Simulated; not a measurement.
Values are calculated unless marked as measured or tabulated.
The astatine ion At30+, configuration [Kr] 4d10 4f9.

Level of theory: Dirac Kohn-Sham, PBE, spin-unpolarised, spherical densities, point nucleus; open shells are shared between the two j in proportion to 2j + 1 (a radial shooting solver on a logarithmic mesh with Libxc functionals).

Energy parts (eV):
total: -611954.99
kinetic: 724611.86
electron-nucleus: -1503301.79
Hartree: 176995.80
exchange-correlation: -10260.86

Orbitals (lengths in bohr, moments of r in powers of bohr; <r^-3> diverges for s and p1/2; r(90%) holds 90 % of the orbital's charge):
| orbital | occ. | eigenvalue (eV) | <r> | <r^-3> | r(90%) | small-component weight |
|---|---|---|---|---|---|---|
| 1s1/2 | 2 | -96748.26 | 0.01528 | - | 0.0281 | 1.06e-01 |
| 2s1/2 | 2 | -18324.54 | 0.06354 | - | 0.1000 | 2.47e-02 |
| 2p1/2 | 2 | -17657.60 | 0.05195 | - | 0.0872 | 2.48e-02 |
| 2p3/2 | 4 | -15055.56 | 0.06124 | 26580 | 0.0995 | 2.15e-02 |
| 3s1/2 | 2 | -5198.369 | 0.1649 | - | 0.243 | 8.39e-03 |
| 3p1/2 | 2 | -4897.971 | 0.1556 | - | 0.235 | 8.33e-03 |
| 3p3/2 | 4 | -4308.438 | 0.1723 | 6410 | 0.258 | 7.40e-03 |
| 3d3/2 | 4 | -3822.462 | 0.1493 | 1130 | 0.232 | 7.28e-03 |
| 3d5/2 | 6 | -3698.372 | 0.1543 | 907.3 | 0.238 | 7.04e-03 |
| 4s1/2 | 2 | -1908.266 | 0.3540 | - | 0.505 | 3.11e-03 |
| 4p1/2 | 2 | -1775.818 | 0.3526 | - | 0.509 | 3.02e-03 |
| 4p3/2 | 4 | -1617.411 | 0.3832 | 1752 | 0.551 | 2.69e-03 |
| 4d3/2 | 4 | -1403.517 | 0.3785 | 291.6 | 0.557 | 2.51e-03 |
| 4d5/2 | 6 | -1372.554 | 0.3874 | 230.2 | 0.569 | 2.43e-03 |
| 4f5/2 | 3.85714 | -1097.828 | 0.3692 | 57.07 | 0.563 | 2.14e-03 |
| 4f7/2 | 5.14286 | -1089.625 | 0.3732 | 54.21 | 0.568 | 2.11e-03 |
| 5s1/2 | 0 | -949.0763 | 0.6679 | - | 0.929 | 1.30e-03 |
| 5p1/2 | 0 | -891.9396 | 0.6809 | - | 0.952 | 1.25e-03 |
| 5p3/2 | 0 | -838.7108 | 0.7239 | 604.8 | 1.01 | 1.16e-03 |

The highest occupied level is 4f7/2 at -1089.6 eV. The density falls to 0.001 e/bohr^3 at r = 1.17 bohr. Summed over all electrons, <r^2> = 4.915 bohr^2, which gives a Langevin (diamagnetic) susceptibility term of -3.89 x 10^-6 cm^3/mol.

Time and hardware: the calculation behind this took 0.19 s of wall time on one thread (processor not recorded).
